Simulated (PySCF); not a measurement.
**Ionisation energy along the 5-electron series**

Calculated with PySCF 2.14 and a two-component X2C-1e Hamiltonian (Gaussian nucleus, no Breit or QED terms), each ion in its own even-tempered basis scaled to its charge; GMP2 freezes nothing and drops the highest virtual spinors. Values in eV. NIST values: (m) measured, (s) semi-empirical, (t) theoretical.

```csv
ion,configuration,GHF (spin-free),GMP2 (spin-free),GHF (screened spin-orbit),GMP2 (screened spin-orbit),NIST
Pb⁷⁷⁺,[He] 2s2 2p1,22249.1,22249.1,23970.7,23968.0,23940 ± 120 (t)
Bi⁷⁸⁺,[He] 2s2 2p1,22845.9,22845.9,24671.8,24669.0,24640 ± 120 (t)
Po⁷⁹⁺,[He] 2s2 2p1,23451.8,23451.9,25387.5,25384.7,25360 ± 140 (t)
```

Between Z = 82 and Z = 84 the GMP2 (screened spin-orbit) value grows as Z to the power 2.38.
